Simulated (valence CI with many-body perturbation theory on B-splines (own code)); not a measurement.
The numbers below are computed, except where a source is named.
**A CI+MBPT run for Bk90+**

Method: configuration interaction combined with many-body perturbation theory (CI+MBPT): five valence electrons over a frozen Dirac-Fock core [He], radial functions for each j: 6 s, 6 p, 5 d, 3 f, 1 g, with the one-electron correlation potential Σ1 (screened to all orders), the two-electron term Σ2, the three-electron term Σ3, Breit, model QED; selected single and double excitations, second order for the rest, scaled by the run's own slope (own B-spline code, finite nucleus).

Command, and the settings that its task file holds:

```sh
python run_cv.py task.json out
```

```
atom Bk  Z=97  mass_number=247  rms_radius_fm=5.8153
core [He]
valence 2s2 2p3
avg = 1
basis = S
breit = 1
cap = 10000
capref = 1200
cscale = 1
de = 0.0
dress = 0
eps = 2e-08
extrap = 1
h = 0.27
hh = 1
l2 = 3
lcore = 6
maxit = 60
n2 = 5
natural = 1
nlev = 21
nno = [3, 3, 3, 2, 1]
nroot = 26
nsp = [3, 3, 2, 1, 0]
pt2 = 1
qed = 1
rmax = 0.27
rpa = 1
s1 = 1
s2 = 1
s3 = 1
screen = 1
tol = 2e-05
whole = 1
```

It took 8.4 s on 1 thread of Arm Neoverse N1, with other jobs on the host.

Log. The first blocks belong to the next ion, which gives the ionisation energy. Fields: 2J, parity (1 odd), roots, reference size, generating configurations, candidates as configurations/state functions, variational space P, stored matrix elements, Davidson steps; e2 is the range of second-order energies in hartree. The first line gives the box (bohr), its intervals, the orbitals and the steps of their self-consistent field. Window is the range of levels sought, series limit the energy at which the first omitted orbital would enter, core excitation an estimate of the first excitation out of the core, left out the lowest levels not solved, and shifts from estimates the range by which levels moved from their first estimate, all in cm⁻¹.

```
rmax 0.3 intervals 48 orbitals 36 references ['2s2 2p3', '2s 2p4', '2p5'] scf 2 t 0.4
2J=0 par=0 roots 2 ref 20 generators 3 cand 1160/1586 P 716/1000 nnz 0 it 0
2J=0 par=0 roots 2 ref 20 generators 3 cand 463/606 P 944/1346 nnz 0 it 4
   second order: generators 4 cand 235/260 e2 -0.00000 -0.00000
reference levels 72, estimated 28, window 120239921 1/cm; series limit 120239921, core excitation 876157724
2J=3 par=1 roots 5 ref 12 generators 5 cand 2447/10394 P 1012/3504 nnz 1.2e+06 it 4
2J=3 par=1 roots 5 ref 12 generators 5 cand 2222/9395 P 2266/9995 nnz 1e+07 it 5
   second order: generators 8 cand 3451/21591 e2 -0.00004 -0.00001
2J=5 par=1 roots 2 ref 6 generators 2 cand 1912/12719 P 846/3504 nnz 1.6e+06 it 4
2J=5 par=1 roots 2 ref 6 generators 3 cand 3252/19682 P 1892/9994 nnz 1.1e+07 it 5
   second order: generators 5 cand 3784/27435 e2 -0.00006 -0.00001
2J=1 par=1 roots 3 ref 8 generators 3 cand 1496/4132 P 1327/3510 nnz 1.2e+06 it 4
2J=1 par=1 roots 3 ref 8 generators 3 cand 1164/3130 P 2059/5931 nnz 3.6e+06 it 5
   second order: generators 6 cand 3133/15164 e2 -0.00003 -0.00001
2J=5 par=0 roots 3 ref 12 generators 3 cand 2305/11804 P 892/3502 nnz 1.5e+06 it 4
2J=5 par=0 roots 3 ref 12 generators 3 cand 2119/10807 P 2003/9999 nnz 1.1e+07 it 5
   second order: generators 4 cand 1585/14034 e2 -0.00007 -0.00003
2J=1 par=0 roots 4 ref 11 generators 4 cand 1543/4013 P 1297/3514 nnz 1.3e+06 it 4
2J=1 par=0 roots 4 ref 11 generators 4 cand 1199/3010 P 2079/6025 nnz 3.8e+06 it 5
   second order: generators 6 cand 2007/9084 e2 -0.00003 -0.00000
2J=3 par=0 roots 4 ref 14 generators 3 cand 2316/9809 P 860/3507 nnz 1.5e+06 it 4
2J=3 par=0 roots 4 ref 14 generators 3 cand 2106/8812 P 2133/10000 nnz 1.1e+07 it 5
   second order: generators 5 cand 2436/15377 e2 -0.00003 -0.00000
left out: unestimated 176309601, estimated 162416362, shifts from estimates -82 to 124
operators 0.2
```

The Davidson iterations converged. The settings are bad on purpose, so the numbers may not be properties of the ion.

No measured spectrum was set against this ion. As an estimate, large intervals hold to a few tenths of a per cent, small ones and those within an open d or f shell to about a per cent.

```yaml
Valence_energy: -6463.449 hartree
Ionisation_energy: "29793 eV (NIST: 29800 ± 300 eV (theoretical))"
Reference_configurations_for_the_orbitals: 2s2 2p3, 2s 2p4, 2p5
Radial_orbitals: 36
Box_radius: 0.27 bohr
Largest_variational_space: 10000
Lowest_levels: (2s^2 2p1/2^2 2p3/2) J=3/2 0, (2s^2 2p1/2 2p3/2^2) J=3/2 5147, (2s^2 2p1/2 2p3/2^2) J=5/2 5166, (2s^2 2p1/2 2p3/2^2) J=1/2 5252, (2s 2p1/2^2 2p3/2^2) J=5/2 5693, (2s 2p1/2^2 2p3/2^2) J=1/2 5852, (2s 2p1/2^2 2p3/2^2) J=3/2 5853, (2s^2 2p3/2^3) J=3/2 10422, (2s 2p1/2 2p3/2^3) J=3/2 [a] 10889, (2s 2p1/2 2p3/2^3) J=5/2 10932, (2s 2p1/2 2p3/2^3) J=1/2 11044, (2s 2p1/2 2p3/2^3) J=3/2 [b] 11046, (2p1/2^2 2p3/2^3) J=3/2 11648 eV
```

Levels are named by their leading jj configuration (3d3/2^4 stands for four electrons in 3d with j = 3/2), which in mixed levels can hold well under half, so a name can repeat and another be missing. Letters in brackets count levels of one name in rising energy.
